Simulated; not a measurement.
Charge is removed step by step from the 4s1/2 level of neutral roentgenium, starting from [Rn] 5f14 6d10 7s1. Method: Dirac Kohn-Sham, PBE, spin-unpolarised, spherical densities, finite nucleus; Fermi nuclear charge, rms radius 6.05 fm (estimated from 0.836 A^(1/3) + 0.57 fm); computed with a radial shooting solver on a logarithmic mesh with Libxc functionals.

removed (e) = 0: E - E(0) (eV) 0.000; eigenvalue (eV) -2855.5; E minus straight line (eV) 0.000
removed (e) = 0.25: E - E(0) (eV) 715.44; eigenvalue (eV) -2868.1; E minus straight line (eV) -4.801
removed (e) = 0.5: E - E(0) (eV) 1434.1; eigenvalue (eV) -2880.9; E minus straight line (eV) -6.429
removed (e) = 0.75: E - E(0) (eV) 2155.9; eigenvalue (eV) -2893.8; E minus straight line (eV) -4.842
removed (e) = 1: E - E(0) (eV) 2881.0; eigenvalue (eV) -2906.9; E minus straight line (eV) 0.000

Removing the whole electron costs 2881.0 eV by Delta-SCF, against 2855.5 eV from minus the eigenvalue at the starting occupation. Slater's transition state (half an electron removed) gives 2880.9 eV. Integrating minus the eigenvalue over the occupation (Janak's theorem) gives 2881.0 eV. The mean slope of the eigenvalue, de/dn, is 51.4 eV per electron.

Time and hardware: 5 timed runs behind this took 0.14 to 0.15 s of wall time each (median 0.15 s), on one thread (processor not recorded).
